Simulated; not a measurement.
`FB[CH2][GeH3]` + `CN[SiH3]` → `C[N]([SiH3])[GeH3]` + `CBF` at 700 K and 1 bar (ligand exchange at a Ge–C bond).

Computed with an electronic-structure code on PBE0-D4/def2-TZVP structures; ΔE is electronic, products minus reactants. CCSD(T)/CBS adds triple-zeta CCSD(T) − MP2 to the extrapolated MP2 energy (def2 sets, frozen cores). This one scheme is used for every species. For Ge outer-core shells are correlated without core-valence functions, which leaves a few kJ/mol of doubt a bond. Scalar relativity is left out up to krypton. Each species was taken in one conformer, which may not be the lowest.

| species | CCSD(T)/CBS energy (Eh) | H − E (kJ/mol) | S (J/(mol·K)) |
| --- | --- | --- | --- |
| `FB[CH2][GeH3]` | -2242.41476 | 245.6 | 447.7 |
| `CN[SiH3]` | -386.04948 | 271.2 | 396.1 |
| `C[N]([SiH3])[GeH3]` | -2463.36560 | 332.8 | 504.2 |
| `CBF` | -165.10297 | 181.4 | 343.0 |

H − E and S are ideal-gas, rigid-rotor, harmonic terms from PBE0-D4/def2-TZVP, for one conformer and one mirror image of each species. 1 Eh = 2625.50 kJ/mol, R = 8.31446 J/(mol·K).

**Question.** By hand: ΔE, ΔH, ΔS and ΔG.

**Answer.** ΔE = (-2463.36560) + (-165.10297) − (-2242.41476) − (-386.04948) = -0.00433 Eh = -11.4 kJ/mol. Δ(H − E) = 332.8 + 181.4 − 245.6 − 271.2 = -2.6, so ΔH = -14.0 kJ/mol. ΔS = 504.2 + 343.0 − 447.7 − 396.1 = 3.4 J/(mol·K). ΔG = -14.0 − 700 × (3.4)/1000 = -16.4 kJ/mol.

**Question.** By hand: the equilibrium constant, and the temperature at which ΔG would vanish if ΔH and ΔS stayed fixed.

**Answer.** log₁₀ K = −ΔG/(RT ln 10) = 1.2. ΔH and −TΔS have one sign here, so there is no such temperature.

The number of gas molecules stays the same, so ΔS is small and ΔH decides. A doubt of 5 kJ/mol in ΔE shifts log₁₀ K by 0.4 here. Other conformers and mirror images would add mixing entropy, several J/(mol·K) or more a flexible species. These are equilibria of isolated gas molecules and say nothing of rates. Largest T1 diagnostic: 0.012 (customary marks: 0.02 for closed shells, 0.045 for open ones).

ΔS is within the doubt of such terms, so its sign, and with it that verdict, could turn.

Wall-clock times of runs on species here (7 to 13 atoms): PBE0-D4/def2-TZVP relaxation (4 runs), 18 s to 3 min each; PBE0-D4/def2-TZVP vibrational analysis (4 runs), 48 s to 9.5 min each. They ran on 2 to 4 threads of various AMD EPYC processors (where recorded). Some hosts were shared, and the program was a development build.
